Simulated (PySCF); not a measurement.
The same groups moved round the core (quinoline silyl+mercapto). Isolated molecules, 0 K electronic values unless said otherwise. One relaxed conformer stands for each flexible species; it need not be the lowest. Strings in code marks are SMILES.

Method: PBE-D3(BJ)/def2-TZVP // PBE-D3(BJ)/def2-SVP (PySCF). All candidates: neutral, multiplicity 1. Delta-SCF ions had no search for a lower state. Excitations are Tamm–Dancoff values on a coarser integration grid. The basis has no diffuse functions, so Rydberg states are missing or too high.

```yaml
T1 excitation (TDA): 2.77 eV
HOMO–LUMO gap: 3.01 eV
vertical ionisation energy (Delta-SCF): 7.89 eV
```

Which member has these values?
A. `[SiH3]c1cc2ncccc2cc1S` (C–C–S–H torsion 179°)
B. `[SiH3]c1cc2ccccc2nc1S` (N–C–S–H torsion 0°)
C. `[SiH3]c1cc(S)cc2cccnc12` (C–C–S–H torsion 0°)
D. `[SiH3]c1c(S)cnc2ccccc12` (C–C–S–H torsion 180°)

B, `[SiH3]c1cc2ccccc2nc1S` (N–C–S–H torsion 0°). The others give `[SiH3]c1c(S)cnc2ccccc12` (C–C–S–H torsion 180°): 2.53 eV, 2.79 eV, 7.81 eV; `[SiH3]c1cc(S)cc2cccnc12` (C–C–S–H torsion 0°): 2.54 eV, 2.78 eV, 7.80 eV; `[SiH3]c1cc2ncccc2cc1S` (C–C–S–H torsion 179°): 2.59 eV, 2.84 eV, 7.81 eV
